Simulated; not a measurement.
Reactions of `[CH3][Sn]([CH3])([CH3])[Cl]`.

Computed with an electronic-structure code on PBE0-D4/def2-TZVP structures; ΔE is electronic, products minus reactants. CBS: MP2 limit from def2 TZ/QZ plus the TZ coupled-cluster correction, frozen cores. This one scheme is used for every species, atoms too. Functionals use def2-TZVPP. No spin–orbit coupling; open shells (•) take unrestricted orbitals. Spin–orbit coupling would lower the free atoms: a little for C, Cl; strongly for Sn. Elements past krypton have def2 core potentials. For Ge, Sn outer-core shells are correlated without core-valence functions, so the limit isn't a true one: a few kJ/mol of doubt a bond, and 10 to 20 or more in all where bonds break to atoms. Scalar relativity is left out up to krypton. Each species was taken in one conformer, which may not be the lowest.

| reaction | MP2/CBS(def2) (eV) | PBE0-D4 (eV) |
| --- | --- | --- |
| `[CH3][Sn]([CH3])([CH3])[Cl]` + `CCNCC` → `CC[N](CC)[Sn]([CH3])([CH3])[CH3]` + HCl | 1.17 | 1.33 |
| `[CH3][Sn]([CH3])([CH3])[Cl]` + H₂ → `[CH3][SnH]([CH3])[CH3]` + HCl | 1.14 | 0.98 |
| `[CH3][Sn]([CH3])([CH3])[Cl]` + `F[SiH](Cl)[GeH3]` → `[CH3][SnH]([CH3])[CH3]` + `F[Si](Cl)(Cl)[GeH3]` | 0.14 | 0.10 |
| `[CH3][Sn]([CH3])([CH3])[Cl]` → `CC` + `[CH3][Sn][Cl]` | 0.66 | 0.46 |
| `[CH3][Sn]([CH3])([CH3])[Cl]` + CH₄ → `[CH3][Sn]([CH3])([CH3])[CH3]` + HCl | 1.44 | 1.45 |
| `[CH3][Sn]([CH3])([CH3])[Cl]` + H–F → `[CH3][Sn]([CH3])([F])[Cl]` + CH₄ | -0.80 | -0.88 |
| `[CH3][Sn]([CH3])([CH3])[Cl]` → 3 C• + Cl• + 9 H• + Sn• | 51.85 | 51.38 |
| `[CH3][Sn]([CH3])([CH3])[Cl]` + HCl → `[CH3][Sn]([CH3])([Cl])[Cl]` + CH₄ | -1.25 | -1.27 |
| `[CH3][Sn]([CH3])([CH3])[Cl]` + `CC(C)(C)N` → `CC(C)(C)[NH][Sn]([CH3])([CH3])[Cl]` + CH₄ | -0.36 | -0.25 |
| `[CH3][Sn]([CH3])([CH3])[Cl]` + `C=CCN(CC)CC` → `CC[N](CC)[Sn]([CH3])([CH3])[CH3]` + `C=CCCl` | 1.23 | 1.34 |

(1) Give the CCSD(T)/CBS values in the same order. (An estimate is asked.)

Largest T1 diagnostic: 0.013, for `[CH3][Sn][Cl]`.

Results:

(1) The program gave: 1.19, 1.03, 0.14, 0.61, 1.41, -0.85, 51.61, -1.22, -0.32, 1.23 eV.

Wall-clock times of runs on species here (2 to 28 atoms): PBE0-D4/def2-TZVPP single point (19 runs), 0.05 to 14 s each on 2 to 6 threads, plus one NVIDIA H100 GPU for 6 of the runs; PBE0-D4/def2-TZVP vibrational analysis (14 runs), 0.15 s to 5.1 min each on 2 to 4 threads, plus one NVIDIA H100 GPU for 2 of the runs. They ran on various AMD EPYC and Arm Neoverse processors (where recorded). Some hosts and some GPUs were shared with other jobs. The program was a development build.
